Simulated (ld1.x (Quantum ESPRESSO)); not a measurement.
La ultrasoft: all-electron and pseudo phase curves

* Element: lanthanum
* Generator: ld1.x (Quantum ESPRESSO) 7.5
* Type: ultrasoft
* Functional: PBEsol
* Relativity: fully relativistic
* Frozen core: [Kr] 4d10
* Valence charge: 11
* Reference configuration: 4f0 5s2 5p6 5d1 6s1 6p0 (charge +1)
* Partial waves: 5s (bound): rcut 2.80, rcutus 3.05 bohr; 6s (bound): rcut 2.80, rcutus 3.05 bohr; 5p (bound): rcut 2.80, rcutus 3.15 bohr; 6p (bound, empty): rcut 2.80, rcutus 3.15 bohr; 5d (bound): rcut 4.15, rcutus 4.35 bohr; 5d channel at 0.65 Ry: rcut 4.15, rcutus 4.35 bohr; 4f (bound, empty): rcut 0.95, rcutus 1.25 bohr; 4f channel at -0.35 Ry: rcut 0.95, rcutus 1.25 bohr
* Local potential: all-electron potential smoothed inside 4.25 bohr (lloc = -1)
* Core correction: a·sin(br)/r model core inside 0.60 bohr
* Augmentation charge: PSQ, inside the norm-conserving radii

Open shells are filled in proportion to 2j + 1 (rel_dist='average').

The phase is arctan(r·u′/u) with u = r·R(r), unwrapped; energies in Ry, scanned from -5 to 5 Ry. A pole is an energy at which the radial function vanishes at the test radius. The pseudo phase is shifted by a multiple of π to meet the all-electron one at the reference energy, and phase errors are pseudo minus all-electron; the curves can meet again beyond the range given. Levels narrower than the energy grid can be missing from the lists of poles.

For each channel, where are the poles, and over which energies does the pseudopotential scatter like the atom?

```tsv
channel	radius (bohr)	reference energy (Ry)	poles, all-electron	poles, pseudo	unbroken range about the reference energy with phases within 0.05 rad	phase error 1 Ry above the reference energy (rad)
s	4.71	-0.62	-0.19, 2.51	-0.18, 3.01	below 0.6	+0.019
p1/2	4.71	-0.41	-2.20, 0.27, 3.10	-2.20, 0.29, 3.77	below 1.1	+0.010
p3/2	4.71	-0.39	-2.00, 0.37, 3.25	-2.00, 0.38, 3.93	below 1.2	+0.008
d3/2	4.71	-0.64	-0.54, 1.36, 4.44	-0.54, 1.40	below 2.1	+0.016
d5/2	4.71	-0.62	-0.52, 1.38, 4.48	-0.52, 1.43	below 2.1	+0.014
f5/2	4.71	-0.76	-0.76, 0.85, 3.03	-0.76, 0.92, 4.09	below 1.2	+0.031
f7/2	4.71	-0.74	-0.74, 0.86, 3.04	-0.74, 0.93, 4.10	below 1.2	+0.031
```

Phases in the d3/2 channel:

| E (Ry) | all-electron | pseudo |
| --- | --- | --- |
| -5.00 | 1.472 | 1.472 |
| -4.48 | 1.465 | 1.466 |
| -3.96 | 1.458 | 1.458 |
| -3.44 | 1.448 | 1.449 |
| -2.92 | 1.436 | 1.436 |
| -2.40 | 1.419 | 1.419 |
| -1.88 | 1.392 | 1.393 |
| -1.36 | 1.342 | 1.344 |
| -0.84 | 1.100 | 1.105 |
| -0.32 | -1.789 | -1.784 |
| 0.20 | -2.591 | -2.566 |
| 0.72 | -4.482 | -4.482 |
| 1.24 | -4.688 | -4.682 |
| 1.76 | -4.788 | -4.767 |
| 2.28 | -4.944 | -4.848 |
| 2.80 | -6.640 | -5.008 |
| 3.32 | -7.680 | -6.025 |
| 3.84 | -7.794 | -7.512 |
| 4.36 | -7.847 | -7.703 |
| 4.88 | -7.889 | -7.771 |

The run behind this took 2.6 s of wall time on one thread (processor not recorded).
